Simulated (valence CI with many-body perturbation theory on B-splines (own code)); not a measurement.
**Mt¹⁰¹⁺: electric-dipole lines**

Computed by valence CI with perturbative core correlation (CI+MBPT): six valence electrons over a frozen Dirac-Fock core [He], radial functions for each j: 9 s, 9 p, 8 d, 6 f, 3 g, 1 h, with the one-electron correlation potential Σ1, the two-electron term Σ2, the three-electron term Σ3, Breit, model QED; selected CI, second order for the rest, scaled by the run's own slope (own B-spline code, finite nucleus).

The last digits are not significant, and no measured levels were compared; by estimate large intervals hold to a few tenths of a per cent, small ones and those within an open d or f shell to about a per cent. Among the levels kept, up to 4300 cm⁻¹ of a level comes from second order outside the variational space, and about a tenth of that is noise between levels of different J, which matters for small intervals.

Lines 51 to 100 of 264 in falling wavelength, among levels below 28740 eV, chosen from the strongest by gf and those to the six lowest levels. Wavelengths and rates use the calculated energies. Electric multipoles are in the length gauge with retardation, E1 and E2 with the static RPA response of the core. Weak lines are less certain than strong ones. Lines between different terms over intervals too small for the method are left out, as are lines whose strength nearly cancels. The highest levels of a list are the least certain.

Levels are named by their leading jj configuration (3d3/2^4 stands for four electrons in 3d with j = 3/2), which in mixed levels can hold well under half, so a name can repeat and another be missing.

```
λ vac (nm)                           Upper                           Lower   A (s⁻¹)  S (a.u.) with core polarisation  S without
    0.4172  (2s^2 2p1/2^2 2p3/2 3d3/2) J=1  (2s^2 2p1/2^2 2p3/2 3p1/2) J=1  6.27e+13                         6.74e-03   6.74e-03
    0.4168  (2s^2 2p1/2^2 2p3/2 3d3/2) J=1  (2s^2 2p1/2^2 2p3/2 3p1/2) J=2  1.29e+13                         1.39e-03   1.39e-03
    0.4159  (2s^2 2p1/2^2 2p3/2 3p3/2) J=3     (2s^2 2p1/2^2 2p3/2 3s) J=2  1.04e+14                         2.59e-02   2.59e-02
    0.4155  (2s^2 2p1/2^2 2p3/2 3p3/2) J=1     (2s^2 2p1/2^2 2p3/2 3s) J=2  1.76e+13                         1.87e-03   1.88e-03
    0.4150  (2s^2 2p1/2^2 2p3/2 3d3/2) J=0  (2s^2 2p1/2^2 2p3/2 3p1/2) J=1  7.68e+13                         2.71e-03   2.71e-03
    0.4109  (2s^2 2p1/2^2 2p3/2 3p3/2) J=2     (2s^2 2p1/2^2 2p3/2 3s) J=1  5.49e+13                         9.39e-03   9.39e-03
    0.4086  (2s^2 2p1/2^2 2p3/2 3p3/2) J=2     (2s^2 2p1/2^2 2p3/2 3s) J=2  5.49e+13                         9.24e-03   9.24e-03
    0.4043  (2s^2 2p1/2^2 2p3/2 3p3/2) J=0     (2s^2 2p1/2^2 2p3/2 3s) J=1  1.14e+14                         3.73e-03   3.73e-03
    0.2045  (2s^2 2p1/2^2 2p3/2 4p1/2) J=1  (2s^2 2p1/2^2 2p3/2 3d3/2) J=0  2.97e+13                         3.76e-04   3.76e-04
    0.2039  (2s^2 2p1/2^2 2p3/2 4p1/2) J=1  (2s^2 2p1/2^2 2p3/2 3d3/2) J=1  7.43e+13                         9.33e-04   9.33e-04
    0.2035  (2s^2 2p1/2^2 2p3/2 4p1/2) J=2  (2s^2 2p1/2^2 2p3/2 3d3/2) J=3  1.25e+14                         2.61e-03   2.61e-03
    0.2033  (2s^2 2p1/2^2 2p3/2 4p1/2) J=1  (2s^2 2p1/2^2 2p3/2 3d3/2) J=2  7.55e+13                         9.38e-04   9.38e-04
    0.2032  (2s^2 2p1/2^2 2p3/2 4p1/2) J=2  (2s^2 2p1/2^2 2p3/2 3d3/2) J=2  4.47e+13                         9.26e-04   9.26e-04
    0.2028     (2s^2 2p1/2^2 2p3/2 4s) J=1  (2s^2 2p1/2^2 2p3/2 3p3/2) J=0  7.64e+13                         9.44e-04   9.44e-04
    0.2013     (2s^2 2p1/2^2 2p3/2 4s) J=2  (2s^2 2p1/2^2 2p3/2 3p3/2) J=2  1.18e+14                         2.38e-03   2.38e-03
    0.2012     (2s^2 2p1/2^2 2p3/2 4s) J=1  (2s^2 2p1/2^2 2p3/2 3p3/2) J=2  1.98e+14                         2.38e-03   2.38e-03
    0.1997     (2s^2 2p1/2^2 2p3/2 4s) J=2  (2s^2 2p1/2^2 2p3/2 3p3/2) J=1  2.34e+13                         4.61e-04   4.61e-04
    0.1996     (2s^2 2p1/2^2 2p3/2 4s) J=2  (2s^2 2p1/2^2 2p3/2 3p3/2) J=3  3.31e+14                         6.51e-03   6.51e-03
    0.1996     (2s^2 2p1/2^2 2p3/2 4s) J=1  (2s^2 2p1/2^2 2p3/2 3p3/2) J=1  1.97e+14                         2.32e-03   2.32e-03
    0.1859  (2s^2 2p1/2^2 2p3/2 4p3/2) J=2  (2s^2 2p1/2^2 2p3/2 3d5/2) J=3  4.74e+13                         7.52e-04   7.52e-04
    0.1857  (2s^2 2p1/2^2 2p3/2 4p3/2) J=1  (2s^2 2p1/2^2 2p3/2 3d5/2) J=2  3.88e+13                         3.68e-04   3.68e-04
    0.1854  (2s^2 2p1/2^2 2p3/2 4p3/2) J=3  (2s^2 2p1/2^2 2p3/2 3d5/2) J=4  5.66e+13                         1.25e-03   1.25e-03
    0.1779  (2s^2 2p1/2^2 2p3/2 4f5/2) J=2  (2s^2 2p1/2^2 2p3/2 3d5/2) J=1  2.21e+13                         3.07e-04   3.07e-04
    0.1773  (2s^2 2p1/2^2 2p3/2 4f5/2) J=3  (2s^2 2p1/2^2 2p3/2 3d5/2) J=3  5.66e+13                         1.09e-03   1.09e-03
    0.1772  (2s^2 2p1/2^2 2p3/2 4f5/2) J=4  (2s^2 2p1/2^2 2p3/2 3d5/2) J=3  1.42e+13                         3.50e-04   3.50e-04
    0.1772  (2s^2 2p1/2^2 2p3/2 4f5/2) J=2  (2s^2 2p1/2^2 2p3/2 3d5/2) J=3  2.16e+13                         2.97e-04   2.97e-04
    0.1767  (2s^2 2p1/2^2 2p3/2 4f5/2) J=2  (2s^2 2p1/2^2 2p3/2 3d5/2) J=2  5.96e+13                         8.11e-04   8.11e-04
    0.1762  (2s^2 2p1/2^2 2p3/2 4f5/2) J=4  (2s^2 2p1/2^2 2p3/2 3d5/2) J=4  9.02e+13                         2.19e-03   2.19e-03
    0.1673  (2s^2 2p1/2^2 2p3/2 4d3/2) J=1  (2s^2 2p1/2^2 2p3/2 3p3/2) J=0  4.34e+13                         3.00e-04   3.00e-04
    0.1663  (2s^2 2p1/2^2 2p3/2 4d3/2) J=2  (2s^2 2p1/2^2 2p3/2 3p3/2) J=2  5.05e+13                         5.74e-04   5.74e-04
    0.1662  (2s^2 2p1/2^2 2p3/2 4d3/2) J=3  (2s^2 2p1/2^2 2p3/2 3p3/2) J=2  2.22e+13                         3.52e-04   3.52e-04
    0.1662  (2s^2 2p1/2^2 2p3/2 4d3/2) J=1  (2s^2 2p1/2^2 2p3/2 3p3/2) J=2  7.28e+13                         4.95e-04   4.95e-04
    0.1652  (2s^2 2p1/2^2 2p3/2 4d3/2) J=2  (2s^2 2p1/2^2 2p3/2 3p3/2) J=1  4.79e+13                         5.33e-04   5.33e-04
    0.1652  (2s^2 2p1/2^2 2p3/2 4d3/2) J=2  (2s^2 2p1/2^2 2p3/2 3p3/2) J=3  3.80e+13                         4.22e-04   4.22e-04
    0.1651  (2s^2 2p1/2^2 2p3/2 4d3/2) J=3  (2s^2 2p1/2^2 2p3/2 3p3/2) J=3  1.18e+14                         1.83e-03   1.83e-03
    0.1649  (2s^2 2p1/2^2 2p3/2 4d3/2) J=0  (2s^2 2p1/2^2 2p3/2 3p3/2) J=1  1.39e+14                         3.08e-04   3.08e-04
    0.1638  (2s^2 2p1/2^2 2p3/2 4f5/2) J=2  (2s^2 2p1/2^2 2p3/2 3d3/2) J=1  9.33e+14                         1.01e-02   1.01e-02
    0.1637  (2s^2 2p1/2^2 2p3/2 4f5/2) J=3  (2s^2 2p1/2^2 2p3/2 3d3/2) J=3  3.03e+14                         4.59e-03   4.59e-03
    0.1636  (2s^2 2p1/2^2 2p3/2 4f5/2) J=4  (2s^2 2p1/2^2 2p3/2 3d3/2) J=3  1.49e+15                         2.90e-02   2.90e-02
    0.1636  (2s^2 2p1/2^2 2p3/2 4f5/2) J=2  (2s^2 2p1/2^2 2p3/2 3d3/2) J=3  3.24e+13                         3.50e-04   3.50e-04
    0.1635  (2s^2 2p1/2^2 2p3/2 4f5/2) J=3  (2s^2 2p1/2^2 2p3/2 3d3/2) J=2  1.20e+15                         1.81e-02   1.81e-02
    0.1634  (2s^2 2p1/2^2 2p3/2 4f5/2) J=2  (2s^2 2p1/2^2 2p3/2 3d3/2) J=2  5.13e+14                         5.52e-03   5.52e-03
    0.1617  (2s^2 2p1/2^2 2p3/2 4d5/2) J=1  (2s^2 2p1/2^2 2p3/2 3p3/2) J=0  3.67e+14                         2.30e-03   2.30e-03
    0.1610  (2s^2 2p1/2^2 2p3/2 4d5/2) J=2  (2s^2 2p1/2^2 2p3/2 3p3/2) J=2  2.61e+14                         2.69e-03   2.69e-03
    0.1609  (2s^2 2p1/2^2 2p3/2 4d5/2) J=3  (2s^2 2p1/2^2 2p3/2 3p3/2) J=2  5.95e+14                         8.56e-03   8.56e-03
    0.1601  (2s^2 2p1/2^2 2p3/2 4d5/2) J=4  (2s^2 2p1/2^2 2p3/2 3p3/2) J=3  7.41e+14                         1.35e-02   1.35e-02
    0.1600  (2s^2 2p1/2^2 2p3/2 4d5/2) J=2  (2s^2 2p1/2^2 2p3/2 3p3/2) J=1  4.61e+14                         4.66e-03   4.66e-03
    0.1598  (2s^2 2p1/2^2 2p3/2 4d5/2) J=3  (2s^2 2p1/2^2 2p3/2 3p3/2) J=3  1.41e+14                         1.99e-03   1.99e-03
    0.1596  (2s^2 2p1/2^2 2p3/2 4d5/2) J=1  (2s^2 2p1/2^2 2p3/2 3p3/2) J=1  3.27e+14                         1.97e-03   1.97e-03
    0.1595  (2s^2 2p1/2^2 2p3/2 3p1/2) J=2        (2s 2p1/2^2 2p3/2^3) J=1  1.28e+10                         1.28e-07   1.28e-07
```

Run time: the calculation behind this took 5 min of wall time on one thread of Intel Xeon at 2.3 GHz. The host was shared, so the time is rough.
